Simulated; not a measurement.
One change: `C[O][InH][Cl]` becomes `C[O][In]([Cl])[Br]`.

PBE0-D4/def2-TZVP geometries, multiplicity 1. Each molecule was computed in one conformer, which needn't be the lowest.

Elements past krypton have def2 core potentials. Scalar relativity is left out up to krypton.

```
                                      property  `C[O][InH][Cl]`
         HOMO energy (ωB97M-V/def2-TZVPP) / eV           -10.16
zero-point energy (PBE0-D4/def2-TZVP) / kJ/mol            127.2
             HOMO energy (PBE/def2-TZVPP) / eV            -6.32
          HOMO–LUMO gap (PBE0/def2-TZVPP) / eV             6.27
         LUMO energy (ωB97M-V/def2-TZVPP) / eV            -0.04
size of the dipole moment (PBE/def2-TZVPP) / D             1.45
```

Give the same properties after the change, and the shifts. (Best estimate.)

The program gave:
| property | `C[O][In]([Cl])[Br]` | shift |
| --- | --- | --- |
| HOMO energy (ωB97M-V/def2-TZVPP) / eV | -10.55 | -0.39 |
| zero-point energy (PBE0-D4/def2-TZVP) / kJ/mol | 113.0 | -14.2 |
| HOMO energy (PBE/def2-TZVPP) / eV | -6.68 | -0.36 |
| HOMO–LUMO gap (PBE0/def2-TZVPP) / eV | 5.61 | -0.66 |
| LUMO energy (ωB97M-V/def2-TZVPP) / eV | -0.63 | -0.59 |
| size of the dipole moment (PBE/def2-TZVPP) / D | 1.56 | 0.11 |

With PBE0 the HOMO falls by 0.40 eV and the LUMO falls by 1.06 eV, so the gap narrows by about 0.66 eV. PBE moves the HOMO by -0.36 eV and ωB97M-V by -0.39 eV. Dipoles are sizes alone; their direction can turn.

Spin–orbit coupling is left out; it splits and shifts lone-pair levels of the heavy atoms by tenths of an eV.

Wall times of runs on species here (8 atoms): PBE0-D4/def2-TZVPP single point (2 runs), 4 to 8 s each on 2 to 4 threads; PBE0-D4/def2-TZVP vibrational analysis (2 runs), 2.2 to 2.7 min each on 2 to 4 threads, plus one NVIDIA H100 GPU for one of the runs. The processor was AMD EPYC 7R13 (where recorded). Some hosts and some GPUs were shared, and the program was a development build.
